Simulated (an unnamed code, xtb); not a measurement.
Molecule: RbCl, net charge 0, singlet state. SMILES: [Cl][Rb]

Atoms: Rb1, Cl2. Bonds: Rb1-Cl2.

Optimised bond lengths (Å) and angles (degrees) at several levels: GFN2-xTB with xtb; SVWN5/def2-TZVP with the unnamed code; PBE/def2-TZVP with the unnamed code; r2SCAN/def2-TZVP with the unnamed code; B3LYP-D3(BJ)/def2-TZVP with the unnamed code; PBE0/def2-TZVP with the unnamed code; wB97X-V/def2-TZVP with the unnamed code.

```json
[
 {"coordinate": "Rb1-Cl2", "GFN2-xTB": "2.723", "SVWN5/def2-TZVP": "2.796", "PBE/def2-TZVP": "2.852", "r2SCAN/def2-TZVP": "2.859", "B3LYP-D3(BJ)/def2-TZVP": "2.866", "PBE0/def2-TZVP": "?", "wB97X-V/def2-TZVP": "2.855"}
]
```

Complete the blanks.


- Rb1-Cl2, PBE0/def2-TZVP: 2.844
